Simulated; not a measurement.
# Which method gave which barrier?

Saddle point of CH₅BOS, closed shell (CH₅BOS ([CH3][B]([OH])[SH]) → CH₃BO ([CH3][B][O]) + H₂S; bonds formed: S2–H4; bonds broken: B1–S2, O3–H4), PBE0-D4/def2-TZVP structure:

```
9
angstrom
B -0.1697 0.3435 -0.3991
S -1.6182 -1.1755 0.4379
O -1.0625 1.0735 -0.9250
H -1.8781 0.1079 -0.3811
C 1.3292 0.0936 -0.1360
H -1.7037 -0.5220 1.6084
H 1.6346 -0.8727 -0.5440
H 1.9307 0.8809 -0.5974
H 1.5379 0.0711 0.9360
```

Program: an electronic-structure code. Basis: def2-TZVPP, with def2-QZVPP for the basis limit. Cores are frozen in the correlated methods. Extrapolation: Hartree–Fock as exp(−7.88 √X), correlation as X^−2.97. Four methods, as single points on the PBE0-D4 structures, gave these electronic barriers from the start structure: 1.735, 1.908, 2.016, 2.648 eV.

Question: The methods were, in alphabetical order, HF, MP2, PBE-D4, r2SCAN-D4. Which gave which? (A judgement: the text doesn't fix the answer.)

Answer: By the calculation: PBE-D4 1.735; r2SCAN-D4 1.908; MP2 2.016; HF 2.648 eV. For comparison, CCSD(T) at an estimated basis limit (MP2 extrapolated from triple and quadruple zeta, plus CCSD(T) − MP2 in triple zeta) gives 2.088 eV.

The T1 diagnostic stays at or below 0.016.

Labels in which every atom is bracketed show which atoms are joined, not bond orders.

For scale, one of the runs: CCSD(T)/def2-TZVPP, 205 basis functions, launched by `dft run in.yaml --threads 4 --pin off --events-out ev --progress --plain --max-ram 9574MiB`. Time: 40 s of wall clock on 4 CPU threads of an Arm Neoverse V2; the host was shared. Peak host memory: 2.7 GiB.
